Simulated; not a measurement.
A set of 12 reactions (hydrolysis), with CCSD(T)/CBS values in kJ/mol:

```
                                                                       reaction     ΔE
                              `C[SiH2]C[SiH2]O` + H₂O → `C[SiH2]O` + `C[SiH2]O`  -82.5
                                           `C=C(O)CS` + H₂O → `C=C(O)O` + CH₃SH   27.5
                `[CH3][AlH][Te][SiH3]` + H₂O → `[CH3][AlH][OH]` + `[SiH3][TeH]`   -6.3
              `CC(C)[NH][Ga]([Cl])[Cl]` + H₂O → `[OH][Ga]([Cl])[Cl]` + `CC(C)N`    1.0
                        `[NH2][AlH][GaH2]` + H₂O → `[OH][GaH2]` + `[NH2][AlH2]`  -47.1
                            `C[Se][GeH2][F]` + H₂O → `[OH][GeH2][F]` + `C[SeH]`   27.5
                                         `OC(O)(O)Cl` + H₂O → `OC(O)(O)O` + HCl  -28.2
                  `O[SiH](O)C[SiH](Cl)Cl` + H₂O → `O[SiH](Cl)Cl` + `C[SiH](O)O`  -80.2
           `CC(C)(C)[CH2][Ga]([F])[F]` + H₂O → `[OH][Ga]([F])[F]` + `CC(C)(C)C`  -32.1
                                     `[GeH3][SnH3]` + H₂O → `[OH][SnH3]` + GeH₄   35.9
`[SiH3][SiH2][GeH2][SiH2][SiH3]` + H₂O → `O[SiH2][SiH3]` + `[SiH3][SiH2][GeH3]`  -39.6
                         `[OH][GeH2][SnH3]` + H₂O → `[OH][GeH2][OH]` + `[SnH4]`    6.5
```

Calculated with an electronic-structure code (gas phase, PBE0-D4/def2-TZVP geometries, no zero-point term in ΔE). CBS: MP2 limit from def2 TZ/QZ plus the TZ coupled-cluster correction, frozen cores. This one scheme is used for every species. DFT in def2-TZVPP. B3LYP here is the variant with VWN-RPA as its local correlation; programs differ in this. def2 core potentials past Kr. For Ga, Ge, Se, Sn, Te outer-core shells are correlated without core-valence functions, which leaves a few kJ/mol of doubt a bond. Scalar relativity is left out up to krypton. One conformer a species, not always the lowest.

Question: Give the mean, mean absolute and largest difference (level minus CCSD(T)/CBS, kJ/mol) for: PBE0-D4, ωB97X-V, ωB97M-V, B2PLYP, r2SCAN, PBE0, B3LYP, HF/def2-TZVPP, SCS-MP2/def2-TZVPP, CCSD/def2-TZVPP, CCSD(T)/def2-TZVPP, HF/CBS(def2), MP2/CBS(def2), CCSD/CBS(def2). (Estimate.)

Answer: Computed: 
```tsv
level	mean	mean absolute	largest
PBE0-D4	2.0	5.6	-13.9
ωB97X-V	-9.4	9.4	-16.2
ωB97M-V	-6.8	6.8	-13.5
B2PLYP	-12.3	12.3	-18.0
r2SCAN	-8.3	9.2	-19.5
PBE0	-3.5	5.6	-19.2
B3LYP	-14.5	14.7	-23.4
HF/def2-TZVPP	-25.3	25.3	-41.3
SCS-MP2/def2-TZVPP	-10.3	10.3	-18.3
CCSD/def2-TZVPP	-8.6	8.6	-14.5
CCSD(T)/def2-TZVPP	-6.0	6.0	-12.5
HF/CBS(def2)	-26.2	26.2	-43.8
MP2/CBS(def2)	2.0	3.4	-8.3
CCSD/CBS(def2)	-2.6	2.7	-5.3
```

The largest T1 diagnostic in the set is 0.015, for `[OH][GaH2]` (customary mark 0.02).

CCSD(T)/CBS is a level of theory with its own doubt, and the functionals carry their triple-zeta basis error, so these figures describe this set and don't rank the functionals.

Wall times of runs on species here (2 to 19 atoms): PBE0-D4/def2-TZVPP single point (36 runs), 0.2 to 15 s each on 2 to 4 threads, plus one NVIDIA H100 GPU for 6 of the runs; B97M-V/def2-TZVPP single point (32 runs), 0.55 to 19 s each on 2 to 4 threads, plus one NVIDIA H100 GPU for 4 of the runs; PBE0-D4/def2-TZVP relaxation (36 runs), 0.65 to 97 s each on 2 to 4 threads, plus one NVIDIA H100 GPU for 6 of the runs; PBE0-D4/def2-TZVP vibrational analysis (28 runs), 0.8 s to 4.8 min each on 2 to 4 threads, plus one NVIDIA H100 GPU for one of the runs. They ran on various AMD EPYC, Arm Neoverse and Intel Xeon processors (where recorded). Some hosts and some GPUs were shared, and the program was a development build.
